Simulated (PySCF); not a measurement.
Species: thienyl-bridged tricyanofuran chromophore `CN(C)c1ccc(/C=C/c2ccc(/C=C/C3=C(C#N)C(=C(C#N)C#N)OC3(C)C)s2)cc1`, charge 0, multiplicity 1, gas phase. Level: PBE0-D3(BJ)/def2-SVP (PySCF).  1 Ha = 27.2114 eV.

```
state (all at the geometry of the parent)  total energy (Ha)
-----------------------------------------  -----------------
parent, N electrons                              -1693.69601
N − 1 electrons                                  -1693.45215
N + 1 electrons                                  -1693.78045
```

The lowest singlet excitation (Tamm–Dancoff, same level and geometry) is 2.31 eV; the HOMO lies at -5.67 eV against the vacuum level. Excitations are Tamm–Dancoff values on a coarser integration grid. The basis has no diffuse functions, so Rydberg states are missing or too high.

**Question.** Work out the vertical ionisation energy, the vertical electron affinity and the fundamental gap. How much is the lowest singlet exciton bound, and how far is −ε(HOMO) from the ionisation energy?

**Answer.** IE = E(N − 1) − E(N) = 0.24386 Ha = 6.64 eV. EA = E(N) − E(N + 1) = 0.08444 Ha = 2.30 eV. Both are measured against an electron at rest far away. Fundamental gap IE − EA = 4.34 eV. The basis has no diffuse functions, which puts the anion too high, so the affinity is too small and the gap too large. Exciton binding = fundamental gap − S1 = 4.34 − 2.31 = 2.03 eV for the lone molecule; screening in a film lowers it. IE − (−ε(HOMO)) = 6.64 − 5.67 = 0.97 eV, which is zero for the exact functional.
